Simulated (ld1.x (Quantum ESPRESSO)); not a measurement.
Cm: one change to a TM potential, before and after

ld1.x (Quantum ESPRESSO) 7.5 input, shortened:

```
&input
   title='Cm', zed=96., rel=1, dft='PBESOL', iswitch=3,
   config='[Rn] 5f7 6d1 7s1 7p1'
 /
 &inputp
   pseudotype=2, tm=.true., lloc=-2, rcloc=3.05,
   nlcc=.true., new_core_ps=.true.
 /
4
7S  1  0   1.00   0.00  2.75  2.75  0.0
7P  2  1   1.00   0.00  3.25  3.25  0.0
6D  3  2   1.00   0.00  3.85  3.85  0.0
5F  4  3   7.00   0.00  1.35  1.35  0.0
 &test
   configts(1)='5f7 6d1 7s1 7p1'
 /
```

Change: wave 7p (bound): rc 3.25 bohr becomes 7p (bound): rc 4.38 bohr.

Cutoffs: the cutoffs (Ry, on a coarse ladder) from which the occupation-weighted sum of valence levels, in a spherical-Bessel basis at the reference potential, stays within 10 and 1 mRy of its value at 400 Ry; they do not see the model core or the augmentation charge, which bear on the density cutoff. Errors are all-electron minus pseudo energies relative to the spin-unpolarised reference configuration.

Q: What does the change do?

A: The potential gets neither clearly harder nor softer (140 Ry and 160 Ry → 140 Ry and 160 Ry); of the 7 tests that both files solve, the error grows in 4 and shrinks in 0 by more than 15 % and 0.3 meV (median size 33.8 → 32.9 meV); neither file shows a bound ghost. More of the atom is replaced by a form fitted at one configuration, so other configurations suffer.

| quantity | base | changed |
| --- | --- | --- |
| cutoff, loose | 140 Ry | 140 Ry |
| cutoff, tight | 160 Ry | 160 Ry |
| bound ghosts | none | none |
| error for 5f7 6d1 7s2 7p0, meV [ΔE -3.59 eV] | -3.4 | -6.9 |
| error for 5f7 6d1 7s1 7p0, meV [ΔE 3.59 eV] | -3.8 | -5.5 |
| error for 5f7 6d1 7s0 7p0, meV [ΔE 16.39 eV] | -37 | -33 |
| error for 5f6 6d2 7s2 7p0, meV [ΔE 2.69 eV] | -499 | -467 |
| error for 5f8 6d0 7s1 7p0, meV [ΔE -0.55 eV] | -588 | -623 |
| error for 5f7 6d2 7s0 7p0, meV [ΔE 5.73 eV] | -34 | -44 |
| error for 5f7 6d1 7s0 7p1, meV [ΔE 8.10 eV] | +3.1 | -6.5 |

Of two timed runs behind this, the shorter needed 3.1 s of wall time and the longer 4.4 s, on one thread (processor not recorded).
